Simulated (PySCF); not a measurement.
PySCF was given this input:
```python
from pyscf import gto, scf, dft

mol = gto.M(
    atom='''
Si   -0.000000   -0.000000   -1.066604
S     0.000000    0.000000    0.933278
''',
    basis='6-31g',
    charge=0,
    spin=0,
    verbose=4,
)

mf = dft.RKS(mol)
mf.xc = 'b97m_v'
mf.kernel()
mf.analyze()
```

Q: What does this run give for the HOMO energy, number of basis functions?

A: 
```yaml
HOMO energy: -7.35 eV
number_of_basis_functions: 26
```
